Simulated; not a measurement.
System: C2H2Cl2, charge 0, singlet. C2H2Cl2 (SMILES Cl/C=C/Cl).
B3LYP-D3(BJ)/def2-TZVP minimum from the program:
```
C
C 1 1.3222
H 1 1.0795 2 123.72
H 2 1.0795 1 123.72 3 -180.00
Cl 1 1.7304 3 114.59 2 180.00
Cl 2 1.7304 4 114.59 1 -180.00
```

Hartree-Fock and CCSD(T) correlation energies in hartree. Radicals and triplets start from unrestricted determinants; spin-orbit coupling is neglected. Correlated methods leave the cores frozen. No relativity. The restricted determinant of C2H2Cl2 (Cl/C=C/Cl, singlet) is unstable towards broken spin symmetry in at least one set run.

| basis | X | E(HF) | E(corr, CCSD(T)) |
|---|---|---|---|
| cc-pV(T+d)Z | 3 | -995.93629 | -0.77405 |
| cc-pV(Q+d)Z | 4 | -995.94843 | -0.83113 |
| cc-pV(5+d)Z | 5 | -995.95078 | withheld |

Task: Fit E(corr) = E∞ + A/X³ to X = 3 and 4, predict X = 5, and compare with the run.

Result: A = (-0.77405 - (-0.83113))/(1/27 - 1/64) = 2.6658; E∞ = -0.83113 - A/64 = -0.87278; at X = 5, E∞ + A/125 = -0.85146. The run gave -0.84996, 1.50 mEh above the prediction. The same form on X = 4 and 5 gives E∞ = -0.86972, 3.07 mEh above the first estimate.
